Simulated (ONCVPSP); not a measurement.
Building the ONCV potential for actinium (Ac) (PBE, scalar-relativistic).

ONCVPSP 4.0.1 was run on this input:

```
# ATOM AND REFERENCE CONFIGURATION
# atsym  z   nc   nv     iexc    psfile
  Ac 89.00   13    4        4      upf
#
#   n    l    f
    1    0    2.00
    2    0    2.00
    2    1    6.00
    3    0    2.00
    3    1    6.00
    3    2   10.00
    4    0    2.00
    4    1    6.00
    4    2   10.00
    4    3   14.00
    5    0    2.00
    5    1    6.00
    5    2   10.00
    6    0    2.00
    6    1    6.00
    6    2    1.00
    7    0    0.50
#
# PSEUDOPOTENTIAL AND OPTIMIZATION
# lmax
    3
#
#   l,   rc,      ep,       ncon, nbas, qcut
    0    2.75    0.00    5    9    5.20
    1    2.65    0.00    4    7    6.50
    2    4.00    0.00    3    8    4.30
    3    4.05    0.04    5    8    2.90
#
# LOCAL POTENTIAL
# lloc, lpopt,  rc(5),   dvloc0
    4    5    2.25    3.00
#
# VANDERBILT-KLEINMAN-BYLANDER PROJECTORs
# l, nproj, debl
    0    2    3.20
    1    2    0.50
    2    3    1.30
    3    2    1.80
#
# MODEL CORE CHARGE
# icmod, fcfact, rcfact
    1    0.25    0.00
#
# LOG DERIVATIVE ANALYSIS
# epsh1, epsh2, depsh
   -3.00    5.00    0.02
#
# OUTPUT GRID
# rlmax, drl
    6.00    0.01
#
# TEST CONFIGURATIONS
# ncnf
    4
# nvcnf
#   n    l    f
    4
    6    0    2.00
    6    1    6.00
    6    2    1.00
    7    0    2.00
#
    4
    6    0    2.00
    6    1    6.00
    6    2    1.00
    7    0    1.00
#
    4
    6    0    2.00
    6    1    6.00
    6    2    1.00
    7    0    0.00
#
    4
    6    0    2.00
    6    1    6.00
    6    2    1.00
    7    0    1.50
#
```

Command:

```bash
oncvpsp.x < Ac.dat > Ac.out
```

Output (shortened: citation, most of the input echo, consistency checks and plot data are left out):

```
ONCVPSP  (Optimized Norm-Conservinng Vanderbilt PSeudopotential)
scalar-relativistic version 4.0.1

#   n    l    f        energy (Ha)
    1    0    2.00    -3.9370959E+03
    2    0    2.00    -7.2708207E+02
    2    1    6.00    -6.1029834E+02
    3    0    2.00    -1.8156239E+02
    3    1    6.00    -1.4887382E+02
    3    2   10.00    -1.1914635E+02
    4    0    2.00    -4.5366609E+01
    4    1    6.00    -3.4680471E+01
    4    2   10.00    -2.3459589E+01
    4    3   14.00    -1.1387989E+01
    5    0    2.00    -9.9919137E+00
    5    1    6.00    -6.7705409E+00
    5    2   10.00    -3.2785552E+00
    6    0    2.00    -1.8235153E+00
    6    1    6.00    -1.0689279E+00
    6    2    1.00    -3.7929992E-01
    7    0    0.50    -4.1271774E-01

Reference configufation results
  iterations    22
  all-electron total energy (Ha)   -2.57034640D+04

Begin loop to  construct optimized pseudo wave functions
and semi-local pseudopoentials for all angular momenta

Calculating optimized projector #   1

 for l=   0

    Fraction of norm inside rc  0.975500
    Optimizing pswf for qcut=   5.20 a_B^-1,  ecut=  13.50 Ha
    Residual kinetic energy error=  1.29D-06 Ha

    Energy error per electron        Cutoff
         Ha          eV             Ha
         0.01000     0.27211        6.92
         0.00100     0.02721        9.15
         0.00010     0.00272       10.82
         0.00001     0.00027       12.23

Calculating optimized projector #   2

 for l=   0

    Fraction of norm inside rc  0.154539
    Optimizing pswf for qcut=   5.20 a_B^-1,  ecut=  13.50 Ha
    Residual kinetic energy error=  1.46D-06 Ha

    Energy error per electron        Cutoff
         Ha          eV             Ha
         0.01000     0.27211        6.15
         0.00100     0.02721        8.76
         0.00010     0.00272       10.72
         0.00001     0.00027       12.30

WARNING wellstate: negative energy specified for n= 7 l=  1
WARNING scattering state with energy  0.25000000
WARNING will be used for the first projector

   Wellstate for l =  1  n =  8
     eigenvalue =   0.2500
     asymptotic potential =   0.7500
     half-point radius =  6.8633

Calculating optimized projector #   1

 for l=   1

    Fraction of norm inside rc  0.859176
    Optimizing pswf for qcut=   6.51 a_B^-1,  ecut=  21.17 Ha
    Residual kinetic energy error=  3.12D-08 Ha

    Energy error per electron        Cutoff
         Ha          eV             Ha
         0.01000     0.27211        8.13
         0.00100     0.02721       11.51
         0.00010     0.00272       14.20
         0.00001     0.00027       16.45

Calculating optimized projector #   2

 for l=   1

    Fraction of norm inside rc  0.082413
    Optimizing pswf for qcut=   6.51 a_B^-1,  ecut=  21.17 Ha
    Residual kinetic energy error=  1.93D-08 Ha

    Energy error per electron        Cutoff
         Ha          eV             Ha
         0.01000     0.27211        6.61
         0.00100     0.02721       10.96
         0.00010     0.00272       13.93
         0.00001     0.00027       16.34

   Wellstate for l =  2  n =  9
     eigenvalue =   0.9207
     asymptotic potential =   1.4207
     half-point radius =  7.7619

   Wellstate for l =  2  n = 10
     eigenvalue =   2.2207
     asymptotic potential =   2.7207
     half-point radius =  6.5775

Calculating optimized projector #   1

 for l=   2

    Fraction of norm inside rc  0.813319
    Optimizing pswf for qcut=   4.30 a_B^-1,  ecut=   9.23 Ha
    Residual kinetic energy error=  2.90D-10 Ha

    Energy error per electron        Cutoff
         Ha          eV             Ha
         0.01000     0.27211        2.93
         0.00100     0.02721        4.13
         0.00010     0.00272        5.17
         0.00001     0.00027        6.18

Calculating optimized projector #   2

 for l=   2

    Fraction of norm inside rc  0.219618
    Optimizing pswf for qcut=   4.30 a_B^-1,  ecut=   9.23 Ha
    Residual kinetic energy error=  1.10D-09 Ha

    Energy error per electron        Cutoff
         Ha          eV             Ha
         0.01000     0.27211        3.60
         0.00100     0.02721        4.78
         0.00010     0.00272        5.67
         0.00001     0.00027        6.50

Calculating optimized projector #   3

 for l=   2

    Fraction of norm inside rc  0.189806
    Optimizing pswf for qcut=   4.30 a_B^-1,  ecut=   9.23 Ha
    Residual kinetic energy error=  6.85D-06 Ha

    Energy error per electron        Cutoff
         Ha          eV             Ha
         0.01000     0.27211        4.58
         0.00100     0.02721        6.05
         0.00010     0.00272        7.31
         0.00001     0.00027        9.37

WARNING wellstate: localized bound state found for n= 5 l= 3
WARNING this state with energy -0.32200408
WARNING will be used for the first projector

   Wellstate for l =  3  n =  9
     eigenvalue =   1.4780
     asymptotic potential =   1.9780
     half-point radius =  7.5087

Calculating optimized projector #   1

 for l=   3

    Fraction of norm inside rc  0.964996
    Optimizing pswf for qcut=   2.90 a_B^-1,  ecut=   4.21 Ha
    Residual kinetic energy error=  8.12D-02 Ha

    Energy error per electron        Cutoff
         Ha          eV             Ha
         0.01000     0.27211       12.51
         0.00100     0.02721       15.43
         0.00010     0.00272       17.06
         0.00001     0.00027       21.02

Calculating optimized projector #   2

 for l=   3

    Fraction of norm inside rc  0.214454
    Optimizing pswf for qcut=   2.90 a_B^-1,  ecut=   4.21 Ha
    Residual kinetic energy error=  5.97D-01 Ha

    Energy error per electron        Cutoff
         Ha          eV             Ha
         0.01000     0.27211       16.91
         0.00100     0.02721       20.10
         0.00010     0.00272       22.83
         0.00001     0.00027       26.22

Construct Vanderbilt / Kleinmman-Bylander projectors

B matrix Hermiticity error, ll=   0
   1   2    1.3670E-04

  Orthonormal projector coefficients  6.0046E+00 -9.1899E-01

B matrix Hermiticity error, ll=   1
   1   2   -9.5449E-05

  Orthonormal projector coefficients  5.1054E+00 -6.4838E-01

B matrix Hermiticity error, ll=   2
   1   2    4.9025E-05
   1   3   -9.8094E-05
   2   3    5.7555E-05

  Orthonormal projector coefficients -5.3656E-01  4.0171E-01  8.3770E-02

B matrix Hermiticity error, ll=   3
   1   2   -1.2388E-04

  Orthonormal projector coefficients -2.8620E+00 -1.5361E+00

Model core correction analysis
  based on d2Exc/dn_idn_j

d2excae - all-electron derivatives

   -2.393841D-02   -1.920708D-02   -6.451624D-03   -2.461773D-03
   -1.920688D-02   -2.107822D-02   -1.257099D-02   -5.064337D-03
   -6.447625D-03   -1.254930D-02   -1.888799D-02   -1.517868D-02
   -2.453606D-03   -5.012288D-03   -1.505096D-02   -1.765579D-02

d2excps - pseudofunction derivatives with no core correction

   -3.716848D-02   -2.428011D-02   -8.142394D-03   -4.506253D-03
   -2.428159D-02   -2.348479D-02   -1.326842D-02   -5.816898D-03
   -8.138758D-03   -1.324675D-02   -1.881506D-02   -1.545216D-02
   -4.499082D-03   -5.764990D-03   -1.532497D-02   -1.807206D-02

rms 2nd derivative error    3.943599E-03

Polynomial model core charge

d2excps - pseudofunction derivatives with core correction

   -2.161057D-02   -1.862975D-02   -7.291100D-03   -2.285972D-03
   -1.862951D-02   -2.100000D-02   -1.296635D-02   -5.066817D-03
   -7.287159D-03   -1.294469D-02   -1.874841D-02   -1.524968D-02
   -2.277797D-03   -5.014772D-03   -1.512194D-02   -1.765213D-02

rms 2nd derivative error    7.029048E-04

Pseudoatom total energy  -29.450445

Diagnostic tests using Vanderbilt-Kleinman-Bylander pseudopotentials
  1 or more projectors used as specified by nproj input data

   l    rcore       rmatch      e in        delta e   norm test  slope test

   0   2.7653860   2.8493491  -1.8235153   0.0000006   1.0001314   1.0001232
   0   2.7653860   2.8493491  -0.4127177   0.0000008   1.0000221   1.0000182

   1   2.6519778   2.7324976  -1.0689279  -0.0000006   1.0000785   1.0000834
   1   2.6519778   2.7324976   0.2500000   0.0000084   1.0001750   1.0001750

   2   4.0071035   4.1287678  -0.3792999  -0.0000005   1.0000222   1.0000239
   2   4.0071035   4.1287678   0.9207001   0.0000044   1.0000926   1.0000926
   2   4.0071035   4.1287678   2.2207001   0.0000478   1.0001126   1.0001126

   3   4.0553330   4.1784617  -0.3220041  -0.0000001   1.0000714   1.0000737
   3   4.0553330   4.1784617   1.4779959   0.0000134   1.0000817   1.0000817

 Testing for bound ghosts
   n   l    E NL Schr. Eq   E Basis Diag.   E Cutoff

   1   0       -1.823515       -1.823514     46.00
   2   0       -0.412717       -0.409862     46.00

   2   1       -1.068929       -1.068924     31.80

   3   2       -0.379300       -0.379293     27.65

   4   3       -0.322004       -0.321977     23.72

 Testing for highly-localized positive-energy ghosts
       l    <radius>/rc     E Basis Diag.   E Cutoff

Test configuration 0

   n   l     f        eae           eps        diff
   1   0  2.0000-3937.09593905
   2   0  2.0000 -727.08206649
   2   1  6.0000 -610.29834218
   3   0  2.0000 -181.56238591
   3   1  6.0000 -148.87381588
   3   2 10.0000 -119.14635406
   4   0  2.0000  -45.36660938
   4   1  6.0000  -34.68047116
   4   2 10.0000  -23.45958915
   4   3 14.0000  -11.38798925
   5   0  2.0000   -9.99191374
   5   1  6.0000   -6.77054092
   5   2 10.0000   -3.27855519
   6   0  2.0000   -1.82351533   -1.82351471    6.17D-07
   6   1  6.0000   -1.06892789   -1.06892850   -6.14D-07
   6   2  1.0000   -0.37929992   -0.37930044   -5.23D-07
   7   0  0.5000   -0.41271774   -0.41271694    7.98D-07

    Total energies and differences
      AE_ref= -2.57034640D+04  AE_tst= -2.57034640D+04  dif=  0.00D+00
      PS_ref= -2.94504445D+01  PS_tst= -2.94504445D+01  dif= -1.42D-14
      PSP excitation error=  1.42D-14

Test configuration 1

   n   l     f        eae           eps        diff
   1   0  2.0000-3936.75964276
   2   0  2.0000 -726.74668647
   2   1  6.0000 -609.96296862
   3   0  2.0000 -181.22699204
   3   1  6.0000 -148.53842503
   3   2 10.0000 -118.81100840
   4   0  2.0000  -45.03128508
   4   1  6.0000  -34.34518221
   4   2 10.0000  -23.12434158
   4   3 14.0000  -11.05274549
   5   0  2.0000   -9.65715540
   5   1  6.0000   -6.43603385
   5   2 10.0000   -2.94468589
   6   0  2.0000   -1.49158693   -1.49054677    1.04D-03
   6   1  6.0000   -0.73944880   -0.73943158    1.72D-05
   6   2  1.0000   -0.08277037   -0.08295655   -1.86D-04
   7   0  2.0000   -0.14497874   -0.14488450    9.42D-05

    Total energies and differences
      AE_ref= -2.57034640D+04  AE_tst= -2.57038766D+04  dif= -4.13D-01
      PS_ref= -2.94504445D+01  PS_tst= -2.98631147D+01  dif= -4.13D-01
      PSP excitation error=  2.04D-05

Test configuration 2

   n   l     f        eae           eps        diff
   1   0  2.0000-3936.97444227
   2   0  2.0000 -726.96091656
   2   1  6.0000 -610.17719622
   3   0  2.0000 -181.44124361
   3   1  6.0000 -148.75267554
   3   2 10.0000 -119.02522792
   4   0  2.0000  -45.24551349
   4   1  6.0000  -34.55939204
   4   2 10.0000  -23.33852785
   4   3 14.0000  -11.26693063
   5   0  2.0000   -9.87109469
   5   1  6.0000   -6.64983989
   5   2 10.0000   -3.15813610
   6   0  2.0000   -1.70407783   -1.70364975    4.28D-04
   6   1  6.0000   -0.95085297   -0.95083577    1.72D-05
   6   2  1.0000   -0.27369279   -0.27376767   -7.49D-05
   7   0  1.0000   -0.31870128   -0.31864773    5.36D-05

    Total energies and differences
      AE_ref= -2.57034640D+04  AE_tst= -2.57036466D+04  dif= -1.83D-01
      PS_ref= -2.94504445D+01  PS_tst= -2.96330931D+01  dif= -1.83D-01
      PSP excitation error=  3.31D-05

Test configuration 3

   n   l     f        eae           eps        diff
   1   0  2.0000-3937.22573634
   2   0  2.0000 -727.21147405
   2   1  6.0000 -610.42774363
   3   0  2.0000 -181.69177052
   3   1  6.0000 -149.00319744
   3   2 10.0000 -119.27572272
   4   0  2.0000  -45.49592035
   4   1  6.0000  -34.80975974
   4   2 10.0000  -23.58885545
   4   3 14.0000  -11.51725124
   5   0  2.0000  -10.12084807
   5   1  6.0000   -6.89931924
   5   2 10.0000   -3.40697541
   6   0  2.0000   -1.95050922   -1.95102832   -5.19D-04
   6   1  6.0000   -1.19388860   -1.19392615   -3.75D-05
   6   2  1.0000   -0.49092224   -0.49084214    8.01D-05

    Total energies and differences
      AE_ref= -2.57034640D+04  AE_tst= -2.57032332D+04  dif=  2.31D-01
      PS_ref= -2.94504445D+01  PS_tst= -2.92195593D+01  dif=  2.31D-01
      PSP excitation error= -7.69D-05

Test configuration 4

   n   l     f        eae           eps        diff
   1   0  2.0000-3936.86194880
   2   0  2.0000 -726.84872694
   2   1  6.0000 -610.06500875
   3   0  2.0000 -181.32904922
   3   1  6.0000 -148.64048213
   3   2 10.0000 -118.91304959
   4   0  2.0000  -45.13334167
   4   1  6.0000  -34.44723185
   4   2 10.0000  -23.22638134
   4   3 14.0000  -11.15478536
   5   0  2.0000   -9.75910907
   5   1  6.0000   -6.53793707
   5   2 10.0000   -3.04644416
   6   0  2.0000   -1.59301356   -1.59224370    7.70D-04
   6   1  6.0000   -0.84057175   -0.84055114    2.06D-05
   6   2  1.0000   -0.17449651   -0.17463480   -1.38D-04
   7   0  1.5000   -0.22924011   -0.22915798    8.21D-05

    Total energies and differences
      AE_ref= -2.57034640D+04  AE_tst= -2.57037834D+04  dif= -3.19D-01
      PS_ref= -2.94504445D+01  PS_tst= -2.97698487D+01  dif= -3.19D-01
      PSP excitation error=  3.57D-05
```

The run took about 6.5 s on one core of a shared server CPU.
